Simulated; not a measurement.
Input (CAM-B3LYP/def2-TZVPD):

Input:
```yaml
crystal:
  periodic: [false, false, false]
  atoms:
    - {symbol: F, position_ang: [-1.06983530, -0.20220814, 0.03222829]}
    - {symbol: C, position_ang: [-0.02402531, 0.42395307, -0.00257683]}
    - {symbol: F, position_ang: [1.08585217, -0.08042724, -0.03051041]}
basis:
  gaussian:
    orbitals: def2-TZVPD
hamiltonian:
  xc: {name: CAM-B3LYP}
total_charge: 1
magnetization: {spin_polarized: true, initial_magnetization: 1}
output: {forces: true}
```

End of the output:

```
integrals: 0.03 GiB planned
568 factors; their error is unknown
integrals: 0.06 GiB planned
160 factors; integrals over basis functions are off by at most 5.7e-5 eV
mean field: 0.41 GiB planned
mean field evaluation 1: about -6451.4337 eV, gradient 5.2e1 eV
mean field evaluation 2: about -6443.3381 eV, gradient 7.5e1 eV
mean field evaluation 4: about -6458.0236 eV, gradient 8.3e-1 eV
mean field evaluation 8: about -6458.0449 eV, gradient 1.8e-1 eV
mean field evaluation 16: about -6458.0450 eV, gradient 8.6e-5 eV
mean field -6458.04504396 eV, -237.3287779453 hartree, gradient 8.3e-5 eV, S^2 0.752687; 0 other end points of the search recorded, 0 dependent functions left out
the calculation of the forces begins
reference -6458.04512314 eV, -237.3287808554 hartree; 12, 11 occupied and 105, 106 virtual orbitals, 568 factors
Total energy: -6458.04512314 eV, -237.3287808554 hartree
Atom 0 at    -1.069835    -0.202208     0.032228 Å, force     0.347520     0.178185    -0.011335 eV/Å
Atom 1 at    -0.024025     0.423953    -0.002577 Å, force     0.017913    -0.316093     0.001921 eV/Å
Atom 2 at     1.085852    -0.080427    -0.030510 Å, force    -0.365433     0.137908     0.009414 eV/Å
Dipole moment:    -0.012482     0.220259    -0.001339 e Å
```
